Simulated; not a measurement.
Rg, configuration [Rn] 5f14 6d10 7s1 (a chosen configuration; the ground configuration is not known). All-electron calculation, scalar-relativistic Kohn-Sham, PBEsol, spin-polarised, spherical densities, finite nucleus; open shells are filled with parallel spins first (spin-orbit coupling, left out, can overturn this in heavy ions); Fermi nuclear charge, rms radius 6.05 fm (estimated from 0.836 A^(1/3) + 0.57 fm). Program: a radial shooting solver on a logarithmic mesh with Libxc functionals.

Local quantities along the radius. ELF = 1/(1 + alpha^2) is the electron localisation function; alpha = (tau - tau_W)/tau_unif compares the Pauli kinetic energy density with that of the uniform gas (summed over spins). tau is taken from the large components.

```
   r/bohr * ELF (the largest magnitude, 1, reaches the edge; | marks zero)
 0.000616 |                                                      *
0.0008416 |                                                      *
  0.00115 |                                                      *
 0.001571 |                                                      *
 0.002146 |                                                      *
 0.002932 |                                                      *
 0.004005 |                                                     *
 0.005471 |                                                    *
 0.007475 |                                            *
  0.01021 |                          *
  0.01395 |                 *
  0.01906 |                          *
  0.02604 |                                       *
  0.03557 |                                      *
   0.0486 |                      *
  0.06639 |                      *
   0.0907 |                                     *
   0.1239 |                           *
   0.1693 |                     *
   0.2313 |                                      *
   0.3159 |                       *
   0.4316 |                      *
   0.5897 |                                  *
   0.8056 |                        *
    1.101 |                           *
    1.503 |                             *
    2.054 |                       *
    2.806 |                *
    3.834 |      *
    5.237 |*
    7.155 *
```

On this mesh the ELF has minima near r = 0.014, 0.057, 0.15, 0.37, 0.95 bohr, which separate the shells, and maxima near 0.031 (0.75), 0.091 (0.69), 0.23 (0.70), 0.59 (0.64), 1.3 (0.55).

Self-consistent cycle (total energy in hartree, residual of the potential): 1: -45770.55666, 2e+01; 2: -45775.18458, 1e+01; 3: -45772.21584, 2e+00; 4: -45771.00208, 2e-01; 5: -45770.99732, 1e-02; 6: -45770.99820, 5e-03; 7: -45770.99987, 5e-04; 8: -45770.99995, 2e-04; 9: -45770.99994, 2e-05; 10: -45770.99994, 3e-06; 11: -45770.99994, 1e-06; 12: -45770.99994, 1e-07; 13: -45770.99994, 6e-08; 14: -45770.99994, 6e-09.

Run time: the calculation behind this took 0.38 s on one thread (processor not recorded).
